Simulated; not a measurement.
The gradient vanishes at this geometry of GeF2Cl2.

```xyz
5

Ge    -0.0628    -0.0628     0.0000
Cl     2.1119    -0.1321     0.0000
Cl    -0.1321     2.1119     0.0000
F     -1.8199    -0.0970     0.0000
F     -0.0970    -1.8199     0.0000
```
Charge 0, spin multiplicity 1.

Problem. Minimum or saddle, according to PBE/def2-TZVP, restricted?

Solution. First-order saddle, 140i cm⁻¹. Modes (cm⁻¹): 140i, 200, 212, 254, 346, 352, 389, 647, 675. The lowest imaginary mode moves mainly F4, F5. Stepping along it and relaxing lowers the energy by 42.6 kcal/mol: the bonds are kept, in a shape that is tetrahedral (that point against this one: Cl–Ge 2.12 against 2.18 Å; sorted bond angles differing by up to 68°), and the point group is then C2v (minimum).
